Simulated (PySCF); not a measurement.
# `C1OCC(=C)[C@H]1C`, C$_{6}$H$_{10}$O

Geometry (Å), atoms numbered from 1 in this order:
```xyz
17

C    -1.728    1.002    0.707
C    -0.855    0.264    0.050
C    -1.152   -0.998   -0.722
O     0.096   -1.536   -1.108
C     0.992   -0.450   -1.220
C     0.627    0.513   -0.080
C     1.354    0.151    1.217
H    -1.432    1.903    1.218
H    -2.770    0.739    0.759
H    -1.683   -1.750   -0.134
H    -1.757   -0.758   -1.612
H     2.005   -0.848   -1.150
H     0.864    0.048   -2.194
H     0.841    1.551   -0.343
H     2.420    0.340    1.117
H     1.203   -0.902    1.442
H     0.968    0.743    2.044
```

Computed, not measured: PySCF 2.14.0, GIAO wB97X-D/pcSseg-1 magnetisability, rotational g tensor and spin-rotation constants, non-relativistic, gas phase. Geometry: GFN2-xTB.

(1) What are the magnetisability and the molar susceptibility?

(2) Split it along the inertial axes a, b, c into diamagnetic and paramagnetic parts about the centre of mass, with the quadrupole moment.

(3) And the rotational g tensor?

Answers

(1) Isotropic -1097 × 10⁻³⁰ J/T², or -66.1 × 10⁻⁶ cm³/mol; principal values -1204, -1066, -1022 × 10⁻³⁰ J/T², anisotropy 165 × 10⁻³⁰ J/T² (root of half the summed squared differences of the principal values). The susceptibility is in cgs units.

(2) 
```
axis  χ (10⁻⁶ cm³/mol)  diamagnetic (10⁻⁶ cm³/mol)  paramagnetic (10⁻⁶ cm³/mol)  summed x² of all electrons (Å²)  quadrupole Θ (D Å)
   a             -63.8                      -465.7                        401.9                             92.8               -2.55
   b             -63.8                      -506.2                        442.5                             83.3               +3.26
   c             -70.7                      -746.9                        676.3                             26.5               -0.71
```
Anisotropies 2χaa − χbb − χcc = +6.7 and 2χbb − χaa − χcc = +7.0 × 10⁻⁶ cm³/mol. Θ is traceless in Buckingham's convention.

(3) 
| axis | rotational constant (GHz) | g | nuclear part | electronic part |
| --- | --- | --- | --- | --- |
| a | 3.4606 | -0.0194 | 0.6340 | -0.6534 |
| b | 3.0087 | -0.0218 | 0.6036 | -0.6254 |
| c | 1.9111 | -0.0056 | 0.6016 | -0.6072 |

Asymmetric top; isotopes 12C, 1H, 16O; no vibrational averaging.

Timing: the PySCF run behind this (17 atoms in its input) needed 50 s of wall time on one thread of Arm Neoverse N1, with a peak memory of 0.81 GiB. The host was shared with other jobs, which can slow a run.
